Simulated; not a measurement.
```yaml
crystal:
  periodic: [false, false, false]
  atoms:
    - {symbol: Ge, position_ang: [-1.200555, -1.554661, -0.000982]}
    - {symbol: O, position_ang: [-0.499065, -0.926980, 2.041368]}
    - {symbol: C, position_ang: [0.661949, -1.014294, 1.554100]}
    - {symbol: C, position_ang: [1.900830, -0.764615, 2.366437]}
    - {symbol: O, position_ang: [0.787926, -1.325261, 0.297977]}
    - {symbol: H, position_ang: [1.644690, -0.636860, 3.432827]}
    - {symbol: H, position_ang: [2.399195, 0.152708, 1.990939]}
    - {symbol: H, position_ang: [2.615555, -1.600119, 2.231083]}
    - {symbol: O, position_ang: [-0.769359, -0.715093, -2.043825]}
    - {symbol: C, position_ang: [-1.148434, 0.385020, -1.555383]}
    - {symbol: C, position_ang: [-1.218582, 1.648448, -2.365334]}
    - {symbol: O, position_ang: [-1.482621, 0.426480, -0.299362]}
    - {symbol: H, position_ang: [-1.038310, 1.433476, -3.433297]}
    - {symbol: H, position_ang: [-0.449609, 2.356978, -1.994220]}
    - {symbol: H, position_ang: [-2.203610, 2.134763, -2.222319]}
basis:
  gaussian: {orbitals: x2c-TZVPPall}
hamiltonian: {xc: {name: BHLYP}, dispersion: d3bj}
scf: {lower_state_search: light}
output: {forces: true}
```

```sh
$ dft run in.yaml --threads 4 --pin off --events-out ev --progress --plain --max-ram 4787MiB
```

It prints (some lines left out):

```
Functional definition: BHLYP
2397 factors; their error is unknown
mean field evaluation 1: about -69540.6733 eV, gradient 8.2e1 eV
mean field evaluation 2: about -69537.8802 eV, gradient 9.4e1 eV
mean field evaluation 4: about -69552.5362 eV, gradient 2.7e0 eV
mean field evaluation 8: about -69552.5543 eV, gradient 1.2e-1 eV
mean field evaluation 16: about -69552.8990 eV, gradient 1.1e-3 eV
mean field -69552.89896376 eV, -2556.0218922701 hartree, gradient 1.5e-5 eV, S^2 0.000000; 0 other end points of the search recorded, 0 dependent functions left out
reference -69552.89918666 eV, -2556.0219004614 hartree; 47, 47 occupied and 333, 333 virtual orbitals, 2397 factors
Total energy: -69553.35924487 eV, -2556.0388072886 hartree
Relativity: scalar
Atom 0 at    -1.200555    -1.554661    -0.000982 Å, force     0.626312     0.811799     0.000683 eV/Å
Atom 1 at    -0.499065    -0.926980     2.041368 Å, force     1.798122    -0.281394    -1.132833 eV/Å
Atom 2 at     0.661949    -1.014294     1.554100 Å, force    -0.947610    -0.080728    -0.309237 eV/Å
Atom 3 at     1.900830    -0.764615     2.366437 Å, force     0.333102     0.083945     0.171229 eV/Å
Atom 4 at     0.787926    -1.325261     0.297977 Å, force    -0.994061     0.326493     1.568862 eV/Å
Atom 5 at     1.644690    -0.636860     3.432827 Å, force     0.191115    -0.112658    -0.856858 eV/Å
Atom 6 at     2.399195     0.152708     1.990939 Å, force    -0.436894    -0.702295     0.267583 eV/Å
Atom 7 at     2.615555    -1.600119     2.231083 Å, force    -0.602262     0.626961     0.100518 eV/Å
Atom 8 at    -0.769359    -0.715093    -2.043825 Å, force    -0.729659     1.666440     1.133352 eV/Å
Atom 9 at    -1.148434     0.385020    -1.555383 Å, force     0.164402    -0.934420     0.311162 eV/Å
Atom 10 at    -1.218582     1.648448    -2.365334 Å, force    -0.002473     0.343391    -0.171717 eV/Å
Atom 11 at    -1.482621     0.426480    -0.299362 Å, force     0.569985    -0.877752    -1.570392 eV/Å
Atom 12 at    -1.038310     1.433476    -3.433297 Å, force    -0.151826     0.156306     0.859235 eV/Å
Atom 13 at    -0.449609     2.356978    -1.994220 Å, force    -0.576191    -0.596696    -0.264167 eV/Å
Atom 14 at    -2.203610     2.134763    -2.222319 Å, force     0.757939    -0.429393    -0.107419 eV/Å
Dipole moment:     0.167904     0.216793     0.001407 e Å
```

It took 25 s on 4 threads of Arm Neoverse V1 on a shared host, peak host memory 1.1 GiB.

DK, ANO-RCC and x2c sets are all-electron and run with scalar relativity unless a key says otherwise.
